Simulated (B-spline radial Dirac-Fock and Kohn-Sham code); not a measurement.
## Scattering functions of Hg⁴⁸⁺

System: Hg⁴⁸⁺, configuration [Ar] 3d10 4s2 4p2.

Calculated with a radial finite-basis atomic code, using relativistic Hartree-Fock (Dirac-Fock) wave functions, averaged over the configuration. f₀ is the Fourier transform of the spherical electron density, S the Waller-Hartree incoherent function, and s = sin θ/λ.

```tsv
s (Å⁻¹)	f₀	S
0	32.000	0.000
0.04	31.986	0.015
0.05	31.978	0.024
0.06	31.968	0.035
0.08	31.943	0.061
0.1	31.911	0.096
0.12	31.872	0.138
0.15	31.800	0.214
0.18	31.713	0.307
0.22	31.573	0.454
0.27	31.362	0.675
0.33	31.055	0.990
0.41	30.565	1.484
0.5	29.911	2.122
0.62	28.897	3.066
0.76	27.557	4.239
0.94	25.680	5.762
1.15	23.420	7.461
1.42	20.614	9.464
1.74	17.635	11.601
2.14	14.510	13.976
2.63	11.461	16.480
3.23	8.697	19.050
```

f₀ starts at the number of electrons, 32, and has fallen to half at s ≈ 1.95 Å⁻¹. The sum of ⟨r²⟩ over the electrons is 1.212 bohr².
